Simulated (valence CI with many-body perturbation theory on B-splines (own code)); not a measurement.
## Ts XLVI in three bases

Computed by configuration interaction combined with many-body perturbation theory (CI+MBPT): four valence electrons over a frozen Dirac-Fock core [Xe] 4f14, a basis of 7 s, 7 p, 8 d, 6 f, 4 g, 1 h functions for each j, with the one-electron correlation potential Σ1 (screened to all orders), the two-electron term Σ2, the three-electron term Σ3, Breit, model QED; selected single and double excitations, second order for the rest, scaled by the run's own slope (own B-spline code, finite nucleus).

No measured spectrum was set against this ion. As an estimate, large intervals hold to a few tenths of a per cent, small ones and those within an open d or f shell to about a per cent. The list stops below the first excitations out of the core. Only levels of the ground parity were solved; by the run's estimate the other parity begins above the list, which can be wrong where configurations are misplaced. The start configuration was taken from a lighter ion of the sequence.

The reference run has the lowest level (5d3/2^4) J=0 and an ionisation energy of 1816.10 eV. Its largest variational space holds 16901 state functions.

Levels are named by their leading jj configuration (3d3/2^4 stands for four electrons in 3d with j = 3/2), which in mixed levels can hold well under half, so a name can repeat and another be missing. Letters in brackets count levels of one name in rising energy.

Changed runs:
A. basis 6 s, 6 p, 5 d, 5 f, 1 g
B. basis 5 s, 5 p, 4 d, 4 f

Excitation energies of the reference run in cm⁻¹, and shifts in cm⁻¹:

| Level | Reference | A | B |
| --- | --- | --- | --- |
| (5d3/2^3 5d5/2) J=1 | 397257 | -276 | -591 |
| (5d3/2^3 5d5/2) J=4 | 434528 | -56 | +446 |
| (5d3/2^3 5d5/2) J=2 | 443392 | -120 | +666 |
| (5d3/2^3 5d5/2) J=3 | 451465 | -92 | +789 |
| (5d3/2^2 5d5/2^2) J=2 [a] | 817981 | -382 | -456 |
| (5d3/2^2 5d5/2^2) J=0 [a] | 820368 | -335 | -755 |
| (5d3/2^2 5d5/2^2) J=4 [a] | 831468 | -299 | -184 |
| (5d3/2^2 5d5/2^2) J=3 [a] | 834585 | -350 | -141 |
| (5d3/2^2 5d5/2^2) J=5 | 847387 | -212 | +391 |
| (5d3/2^2 5d5/2^2) J=6 | 858670 | -117 | +768 |
| (5d3/2^2 5d5/2^2) J=1 | 860161 | -224 | +608 |
| (5d3/2^2 5d5/2^2) J=3 [b] | 867050 | -161 | +888 |
| Ionisation energy (eV) | 1816.10 | -0.08 | -0.17 |

Timing: 3 timed runs behind this needed 41 to 59 s of wall time each, on one thread of Arm Neoverse V2. The hosts were shared with other jobs, which can slow a run.
